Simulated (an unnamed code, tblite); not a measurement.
Removing and adding an electron: Ti(SMe)F3 (CH₃F₃STi). Charge 0, multiplicity 1. Geometry: PBE0-D4/def2-SVP. The unnamed code, gas phase; energy differences of separate SCF runs; the oxidised species was run as a doublet alone; the reduced species was run as a doublet alone.

```xyz
9

Ti   -0.931    1.169    0.000
S     0.308   -0.071    1.412
C     0.955   -1.177    0.104
H     0.143   -1.764   -0.348
H     1.666   -1.861    0.585
H     1.484   -0.604   -0.670
F     0.142    1.831   -1.195
F    -1.741    2.382    0.925
F    -2.026    0.095   -0.814
```

The xTB rows come from tblite. Correlated methods freeze 14 core orbitals; core or outer-core shells of Ti are correlated, in sets that lack core-valence functions. The rows differ in basis, and correlated rows in double-zeta sets carry the largest basis error.

```json
{"level": "GFN1-xTB", "−HOMO (eV)": "12.39", "vertical IE (eV)": "16.01", "−LUMO (eV)": "10.33", "vertical EA (eV)": "6.94", "HOMO–LUMO gap (eV)": "2.07", "IE − EA (eV)": "9.07", "remarks": "–"}
{"level": "GFN2-xTB", "−HOMO (eV)": "10.93", "vertical IE (eV)": "14.35", "−LUMO (eV)": "8.87", "vertical EA (eV)": "5.54", "HOMO–LUMO gap (eV)": "2.06", "IE − EA (eV)": "8.81", "remarks": "–"}
{"level": "HF/def2-SVP", "−HOMO (eV)": "–", "vertical IE (eV)": "9.20", "−LUMO (eV)": "–", "vertical EA (eV)": "–", "HOMO–LUMO gap (eV)": "–", "IE − EA (eV)": "–", "remarks": "–"}
{"level": "HF/def2-TZVP", "−HOMO (eV)": "10.53", "vertical IE (eV)": "8.93", "−LUMO (eV)": "-1.42", "vertical EA (eV)": "–", "HOMO–LUMO gap (eV)": "11.95", "IE − EA (eV)": "–", "remarks": "–"}
{"level": "HF/def2-TZVPD", "−HOMO (eV)": "10.50", "vertical IE (eV)": "–", "−LUMO (eV)": "-1.16", "vertical EA (eV)": "1.72", "HOMO–LUMO gap (eV)": "11.66", "IE − EA (eV)": "–", "remarks": "–"}
{"level": "PBE-D4/def2-TZVP", "−HOMO (eV)": "6.55", "vertical IE (eV)": "9.72", "−LUMO (eV)": "3.74", "vertical EA (eV)": "–", "HOMO–LUMO gap (eV)": "2.81", "IE − EA (eV)": "–", "remarks": "–"}
{"level": "PBE-D4/def2-TZVPD", "−HOMO (eV)": "6.57", "vertical IE (eV)": "–", "−LUMO (eV)": "3.75", "vertical EA (eV)": "0.61", "HOMO–LUMO gap (eV)": "2.81", "IE − EA (eV)": "–", "remarks": "HOMO above zero (-1 doublet)"}
{"level": "PBE0-D4/def2-TZVP", "−HOMO (eV)": "7.78", "vertical IE (eV)": "9.85", "−LUMO (eV)": "2.80", "vertical EA (eV)": "–", "HOMO–LUMO gap (eV)": "4.98", "IE − EA (eV)": "–", "remarks": "–"}
{"level": "PBE0-D4/def2-TZVPD", "−HOMO (eV)": "7.77", "vertical IE (eV)": "–", "−LUMO (eV)": "2.79", "vertical EA (eV)": "1.03", "HOMO–LUMO gap (eV)": "4.98", "IE − EA (eV)": "–", "remarks": "HOMO above zero (-1 doublet)"}
{"level": "MP2/def2-SVP", "−HOMO (eV)": "–", "vertical IE (eV)": "9.70", "−LUMO (eV)": "–", "vertical EA (eV)": "–", "HOMO–LUMO gap (eV)": "–", "IE − EA (eV)": "–", "remarks": "–"}
{"level": "CCSD/def2-SVP", "−HOMO (eV)": "–", "vertical IE (eV)": "9.68", "−LUMO (eV)": "–", "vertical EA (eV)": "–", "HOMO–LUMO gap (eV)": "–", "IE − EA (eV)": "–", "remarks": "–"}
{"level": "CCSD(T)/def2-SVP", "−HOMO (eV)": "–", "vertical IE (eV)": "9.63", "−LUMO (eV)": "–", "vertical EA (eV)": "–", "HOMO–LUMO gap (eV)": "–", "IE − EA (eV)": "–", "remarks": "–"}
```

   A HOMO above zero means that the electron is unbound at that level or that self-interaction error raises the level; the energy of removing that electron tells which. Raw xTB energy differences between charge states are shifted by several eV; the methods need an empirical correction for them.

Timing (inputs of 9 atoms), on AMD EPYC 7R13: PBE-D4/def2-TZVPD single point in the unnamed code (2 runs), 1.7 to 2.4 s each on one NVIDIA H100 GPU, with 2 threads; PBE0-D4/def2-TZVPD single point in the unnamed code (2 runs), 1.5 to 6 s each on one NVIDIA H100 GPU, with 2 threads; CCSD(T)/def2-SVP single point in the unnamed code (2 runs), 1.5 to 6.5 s each on one NVIDIA H100 GPU, with 2 threads; PBE-D4/def2-TZVP single point in the unnamed code (2 runs), 4.1 to 6 s each on 2 threads; PBE0-D4/def2-TZVP single point in the unnamed code (2 runs), 5.5 to 12 s each on 2 threads. The hosts and some GPUs were shared, so the times are rough. The unnamed code was a development build.
